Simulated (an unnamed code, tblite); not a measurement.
M(CO)(vinyl) with several metals: vertical IE (eV) at several levels, gas phase, relaxed structures; the unnamed code, xTB through tblite. Core potentials for Ag, Au in the def2 sets, no spin–orbit coupling. Raw xTB energies of ions are shifted by several eV. Singlets are spin-restricted. Names give formal oxidation states. The structures are stationary points that may keep the symmetry of their start.

```
                species               state            geometry  GFN1-xTB  PBE-D4/def2-TZVP  r2SCAN-D4/def2-TZVP  PBE0-D4/def2-TZVP
Ag(CO)(vinyl) (C3H3AgO)  singlet to doublet  r2SCAN-D4/def2-SVP     13.29              8.50                 8.45               8.45
Au(CO)(vinyl) (C3H3AuO)  singlet to doublet   B3LYP-D4/def2-SVP     14.06              9.21                 9.17               9.18
```

Estimate the rows for Cu(CO)(vinyl) (C3H3CuO) (singlet to doublet, r2SCAN-D4/def2-SVP geometry).


```
                species               state            geometry  GFN1-xTB  PBE-D4/def2-TZVP  r2SCAN-D4/def2-TZVP  PBE0-D4/def2-TZVP
Cu(CO)(vinyl) (C3H3CuO)  singlet to doublet  r2SCAN-D4/def2-SVP     13.70              8.77                 8.72               8.71
```

Over the 3 species that have every level, the mean is 13.68 at GFN1-xTB, 8.83 at PBE-D4/def2-TZVP, 8.78 at r2SCAN-D4/def2-TZVP, 8.78 at PBE0-D4/def2-TZVP.

Timing (inputs of 8 atoms), on Arm Neoverse V1 or Arm Neoverse V2: B3LYP-D4/def2-SVP relaxation in the unnamed code, 23 s on 4 threads. The times give a sense of scale. The hosts were shared, so the times are rough. The unnamed code was a development build.
